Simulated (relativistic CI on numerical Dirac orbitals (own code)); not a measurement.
# Energy levels of Bk44+

Calculated at this level of theory: Dirac-Coulomb-Breit CI, KLI orbitals optimised for each configuration, model QED (radiative potential, 1s self-energy scaled to tabulated hydrogen-like ionisation energies), unscaled Slater integrals (own radial code, finite nucleus).

CI space (outside the closed core [Ar] 3d10 4p6 4d10): 4s2 4f7, 4s2 4f6 5s, 4s2 4f5 5s2, 4s 4f8, 4f9, 4f7 5s2. Levels of other configurations are missing.

The lowest level is 4s2 4f7 6P°_7/2, with 22 % of that term; Hund's rules for 4s2 4f7 give 8S° with J = 7/2, of which the calculation keeps J, while another term leads.

```
No.  Configuration  Term     J  E (cm⁻¹)   %  Landé g  Lifetime (s)
  1        4s2 4f7   6P°   7/2         0  22    1.407              
  2        4s2 4f7   8S°   7/2     90733  27    1.284      2.38e-05
  3        4s2 4f7   4D°   5/2    145124  20    1.283      1.16e-05
  4        4s2 4f7   4H°   9/2    146748  23    1.125      2.65e-05
  5        4s2 4f7   4K°  17/2    159231  31    1.102              
  6        4s2 4f7   4H°   7/2    171611  14    1.167      4.68e-05
  7        4s2 4f7   4H°  11/2    176728  18    1.086      1.87e-03
  8        4s2 4f7   6P°   3/2    183155  26    1.782      6.38e-04
  9        4s2 4f7   4H°  13/2    183589  20    1.082      1.81e-01
 10        4s2 4f7   4G°   9/2    195618  14    1.132      1.49e-04
 11        4s2 4f7   4K°  15/2    201385  22    1.122      8.45e-04
 12        4s2 4f7   4D°   5/2    222264  18    1.097      5.22e-05
 13        4s2 4f7   6G°  11/2    222600  20    1.161      5.97e-04
 14        4s2 4f7   4D°   7/2    223533  21    1.261      9.99e-06
 15        4s2 4f7   4H°  13/2    238780  20    1.133      8.33e-04
 16        4s2 4f7   4G°   7/2    248130  20    1.059      8.27e-05
 17        4s2 4f7   4D°   3/2    249193  31    0.848      1.21e-04
 18        4s2 4f7   6D°   9/2    260223  26    1.190      1.56e-05
 19        4s2 4f7   4D°   1/2    268897  57    0.336      3.99e-03
 20        4s2 4f7   6I°  17/2    270286  35    1.065      2.06e-05
 21        4s2 4f7   2G°   9/2    275819  21    1.039      1.11e-04
 22        4s2 4f7   6P°   5/2    277484  37    1.313      7.45e-06
 23        4s2 4f7   6I°  11/2    279338  38    1.113      2.08e-05
 24        4s2 4f7   6D°   7/2    284630  27    1.089      1.26e-05
 25        4s2 4f7   6I°  13/2    289504  42    1.103      2.97e-05
 26        4s2 4f7   6I°  15/2    292851  33    1.112      2.80e-05
 27        4s2 4f7   6D°   3/2    298044  19    1.397      9.90e-06
 28        4s2 4f7   6D°   1/2    302478  57    2.170      1.42e-05
 29        4s2 4f7   2O°  23/2    302994  41    1.051              
 30        4s2 4f7   4N°  19/2    303126  34    1.045      4.50e-05
 31        4s2 4f7   2F°   5/2    307090  31    0.849      6.57e-05
 32        4s2 4f7   4H°  13/2    313624  29    1.076      1.95e-05
 33        4s2 4f7   4G°   9/2    314945  22    1.105      1.92e-05
 34        4s2 4f7   4K°  11/2    318598  26    1.062      1.28e-05
 35        4s2 4f7   6G°   7/2    319070  31    1.108      8.49e-06
 36        4s2 4f7   4N°  21/2    322811  36    1.047      5.89e-03
 37        4s2 4f7   6P°   3/2    327144  25    1.497      1.40e-05
 38        4s2 4f7   4L°  15/2    327584  35    1.029      2.19e-05
 39        4s2 4f7   4H°  11/2    331750  35    1.078      2.49e-05
 40        4s2 4f7   2F°   5/2    334508  19    0.979      2.00e-05
 41        4s2 4f7   6G°   9/2    338005  21    1.075      1.73e-05
 42        4s2 4f7   6F°   5/2    343401  31    1.083      1.47e-05
 43        4s2 4f7   6G°  11/2    344091  23    1.066      1.88e-05
 44        4s2 4f7   4G°   7/2    346090  34    0.983      2.47e-05
 45        4s2 4f7   2K°  15/2    346843  24    1.064      2.23e-05
```

Energies count from the lowest computed level; ° marks odd parity; lifetimes are radiative, by E1, M1, E2, M2 decay to levels of this space only; some are left blank where a channel outside the calculation adds to the decay or the decay crosses a small, uncertain gap.

The mean weight of the leading LS term, summed over parents, in these 45 levels is 28 %, and that of the leading jj configuration (from the same eigenvectors) 82 %, so jj coupling describes them better and the LS labels are nominal.

At this charge energies of transitions that change n are usually good to better than 1 %, and those within a shell (Δn = 0) to a few per cent.

LS names give the leading component of a level, which can be under half, so a name can repeat, a term be missing and a line seem to break the LS rules.

Timing: the calculation behind this needed 1.4 s of wall time on one thread (processor not recorded).
